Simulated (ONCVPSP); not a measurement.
# Logarithmic derivatives: silicon, ONCV

* Element: silicon
* Generator: ONCVPSP 4.0.1
* Type: optimised norm-conserving Vanderbilt (ONCV)
* Functional: PBE
* Relativity: scalar-relativistic
* Frozen core: [Ne]
* Valence charge: 4
* Reference configuration: 3s2 3p2
* Partial waves: 3s: rc 1.50 bohr, ncon 4, nbas 7, qcut 3.5 1/bohr, 2 projectors, debl 2.9 Ha; 3p: rc 1.50 bohr, ncon 4, nbas 8, qcut 5.6 1/bohr, 2 projectors, debl 0.3 Ha; d scattering state at 0.4 Ha: rc 1.65 bohr, ncon 3, nbas 7, qcut 5.9 1/bohr, 3 projectors, debl 3.3 Ha
* Local potential: polynomial inside 1.00 bohr (lpopt 5, dvloc0 0 Ha)
* Core correction: Teter function, fcfact 2.25, rcfact 1.15

The phase is arctan(r·R′/R) of the radial function R(r), unwrapped; energies in Ha, scanned from -2 to 5 Ha. A pole is an energy at which the radial function vanishes at the test radius. The pseudo phase is shifted by a multiple of π to meet the all-electron one at the reference energy, and phase errors are pseudo minus all-electron; the curves can meet again beyond the range given. Levels narrower than the energy grid can be missing from the lists of poles.

Question: For each channel, where are the poles, and over which energies does the pseudopotential scatter like the atom?

Answer:

| channel | radius (bohr) | reference energy (Ha) | poles, all-electron | poles, pseudo | unbroken range about the reference energy with phases within 0.05 rad | phase error 1 Ha above the reference energy (rad) |
| --- | --- | --- | --- | --- | --- | --- |
| s | 1.52 | -0.40 | 3.47 | 3.36, 4.06 | below 3.6 | -0.002 |
| p | 1.52 | -0.15 | 3.79 | 4.04 | the whole range | +0.001 |
| d | 1.67 | 0.40 | 2.69 | 2.69 | the whole range | -0.000 |

Note: ghosts flagged at negative energy: p at -64.9 eV; GHOST(+) flagged for s at 101.4 eV. A true bound ghost makes a file unfit for plane-wave use.

Phases in the p channel:

```
E (Ha)  all-electron  pseudo
 -1.98         1.094   1.131
 -1.80         1.054   1.074
 -1.62         1.008   1.020
 -1.44         0.954   0.961
 -1.26         0.889   0.893
 -1.08         0.810   0.812
 -0.90         0.713   0.714
 -0.72         0.591   0.592
 -0.54         0.440   0.440
 -0.36         0.254   0.254
 -0.18         0.039   0.039
  0.00        -0.192  -0.192
  0.18        -0.417  -0.417
  0.36        -0.616  -0.616
  0.54        -0.782  -0.782
  0.72        -0.916  -0.915
  0.90        -1.023  -1.022
  1.08        -1.109  -1.108
  1.26        -1.178  -1.177
  1.44        -1.236  -1.234
  1.62        -1.284  -1.282
  1.80        -1.325  -1.323
  1.98        -1.361  -1.357
  2.16        -1.392  -1.387
  2.34        -1.419  -1.414
  2.52        -1.444  -1.437
  2.70        -1.466  -1.458
  2.88        -1.486  -1.478
  3.06        -1.505  -1.495
  3.24        -1.522  -1.511
  3.42        -1.539  -1.526
  3.60        -1.555  -1.540
  3.78        -1.570  -1.553
  3.96        -1.585  -1.565
  4.14        -1.599  -1.577
  4.32        -1.614  -1.589
  4.50        -1.629  -1.600
  4.68        -1.644  -1.611
  4.86        -1.659  -1.621
```

The ONCVPSP run behind this took 2.6 s on one thread (processor not recorded).
